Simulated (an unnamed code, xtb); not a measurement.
# Relative energy of two isomers of C4H2F3NSe

Structure X: `FC(F)(F)c1c[se]cn1`, a singlet. Structure Y: `FC(F)(F)c1cnc[se]1`, a singlet. Both are isolated molecules in the gas phase, relaxed with r2SCAN-D4/def2-SVP.

X (Å):

```xyz
11

C     0.3830    0.7477   -0.7722
C     0.0041   -0.6490   -0.3680
C     0.6433   -1.3581    0.6178
C    -1.2790   -2.4392   -0.5974
F     0.7384    0.8067   -2.0635
F     1.4216    1.1905   -0.0404
F    -0.6342    1.6033   -0.5975
N    -1.0381   -1.2419   -1.0230
Se   -0.1396   -3.0269    0.7908
H     1.4840   -1.0293    1.2277
H    -2.0714   -3.0828   -0.9900
```

Y (Å):

```xyz
11

C     0.6355   -0.6573   -2.4754
C     0.0246   -1.3718   -1.3187
C    -0.4797   -0.8007   -0.1754
C    -0.9334   -2.8861    0.4309
F     0.6384    0.6686   -2.2667
F     1.9075   -1.0406   -2.6874
F    -0.0332   -0.8898   -3.6193
N    -0.9987   -1.6374    0.7698
Se   -0.1518   -3.2249   -1.2525
H    -0.4802    0.2780    0.0009
H    -1.2958   -3.7111    1.0517
```

Which of the two would you expect CCSD(T)/def2-SVP + ΔMP2/def2-TZVPP electronic energies to favour?

Structure X; the calculation gives E(Y) − E(X) = +1.30 kcal/mol.

Level by level:

| level | geometry | E(Y) − E(X) (kcal/mol) | departure from the last row (kcal/mol) | job, with rough time for the two |
| --- | --- | --- | --- | --- |
| r2SCAN-D4/def2-SVP | r2SCAN-D4/def2-SVP | +1.43 | +0.13 | optimisation, 2 min |
| HF/def2-SVP | r2SCAN-D4/def2-SVP | +1.92 | +0.62 | part of the CCSD(T) run |
| MP2/def2-SVP | r2SCAN-D4/def2-SVP | +2.13 | +0.83 | part of the CCSD(T) run |
| CCSD(T)/def2-SVP | r2SCAN-D4/def2-SVP | +1.73 | +0.43 | single point |
| CCSD(T)/def2-SVP + ΔMP2/def2-TZVPP | r2SCAN-D4/def2-SVP | +1.30 |  | single point, 2.2 min |

As drawn, both hold the same kinds of bond in the same numbers.

The levels shown agree on the order. The largest departure from CCSD(T)/def2-SVP + ΔMP2/def2-TZVPP is that of MP2/def2-SVP, 0.83 kcal/mol. A small imaginary or near-zero mode remains, so no thermal terms are given. Levels run at GFN2-xTB geometries aren't shown. The last row adds to CCSD(T) the change of the MP2 difference between the two basis sets, here −0.43 kcal/mol.

The correlated steps freeze 17 core orbitals; the filled d shell of Se is correlated, in a basis made for valence electrons. Programs: unnamed code, xtb 6.7.1; the last row on 4 threads of Arm Neoverse V2 on a shared host.

Wall-clock times with 11 atoms in the input: unnamed code (10 runs), 0.26 to 65 s each. They ran on 4 threads of Arm Neoverse V2. The machines were shared, so the times are rough. The unnamed code was a development build.
